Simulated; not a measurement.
Harmonic frequencies (cm⁻¹) at PBE0-D4/def2-TZVP from the program: 31, 70, 100, 134, 175, 227, 248, 286, 298, 309, 342, 427, 449, 527, 560, 593, 619, 715, 810, 863, 920, 1078, 1146, 1149, 1184, 1207, 1210, 1254, 1286, 1316, 1373, 1381, 1404, 1435, 3107, 3125.

Each molecule was computed in one conformer, which needn't be the lowest.

(1) Which molecule is it?
A. `FCC(F)(C(F)(F)F)C(F)(F)F`
B. `FC(F)C(F)(F)C(F)C(F)(F)F`
C. `FC(F)C(F)(C(F)F)C(F)(F)F`
D. `FCC(F)(F)C(F)(F)C(F)(F)F`

Results:

(1) B.

Wall-clock times of runs on species here: PBE0-D4/def2-TZVP vibrational analysis (4 runs), 2.3 to 2.9 min each. They ran on one NVIDIA H100 GPU, with 4 threads of AMD EPYC 7R13. Shared hosts and GPUs; development build.
